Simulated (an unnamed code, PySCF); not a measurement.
Molecule: LiCl, charge 0, multiplicity 1. 
Structure (B3LYP-D3(BJ)/def2-TZVP (unnamed code) minimum search):
SMILES: [Cl-].[Li+]
```xyz
2

Li     0.0000     0.0000    -1.7144
Cl     0.0000     0.0000     0.3025
```
Charge 0, spin multiplicity 1.

Dipole moments at this geometry, in debye (magnitudes).

```
level                 program  dipole (D)
--------------------  -------  ----------
PBE/def2-TZVPD          PySCF        6.86
BLYP/def2-TZVPD       unnamed        6.82
BP86/def2-TZVPD         PySCF        6.91
M06-L/def2-TZVPD        PySCF        7.12
B97M-V/def2-TZVPD     unnamed        7.05
PBE0/def2-TZVPD       unnamed        7.00
BHLYP/def2-TZVPD      unnamed        7.08
r2SCANh/def2-TZVPD    unnamed        7.07
PW6B95/def2-TZVPD       PySCF        6.99
M06-2X/def2-TZVPD       PySCF        7.05
MN15/def2-TZVPD         PySCF        7.11
CAM-B3LYP/def2-TZVPD  unnamed        7.01
CCSD(T)/def2-SVPD     unnamed        7.22
```
